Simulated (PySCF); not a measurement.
F2H3InO2, neutral, multiplicity 1. Atoms are numbered in the order given.

```xyz
8

In     0.1418    -0.0842    -0.1553
F      0.6797     1.6498     0.6726
F      1.2097    -1.6308     0.3972
O     -1.0321    -0.0145    -1.7697
H     -0.9162    -0.8011    -2.3220
O     -1.4391     0.3784     1.4644
H     -2.3034     0.6262     1.1002
H     -0.9615     1.2185     1.6443
```

Geometry: B3LYP-D3(BJ)/def2-SVP. The def2 effective core potentials stand for the cores of In; spin–orbit coupling is left out. The values are those of a single conformer.

Computed with M06-2X/def2-TZVP run with PySCF.

Estimate the frontier levels, gap, dipole moment and polarisability. (Estimate from the structure and the level; the computed values follow.)


```json
{
  "highest_occupied_level": "-10.87 eV",
  "lowest_empty_level": "-1.39 eV",
  "orbital_gap": "9.48 eV",
  "dipole_moment": "3.30 D",
  "quadrupole, principal values (traceless, Buckingham form, about the centre of nuclear charge)": "-13.90, -1.85, 15.75 D·Å",
  "mean_static_polarisability": "38.4 bohr³ (5.69 Å³)",
  "polarisability_principal_values": "32.9, 39.7, 42.4 bohr³"
}
```
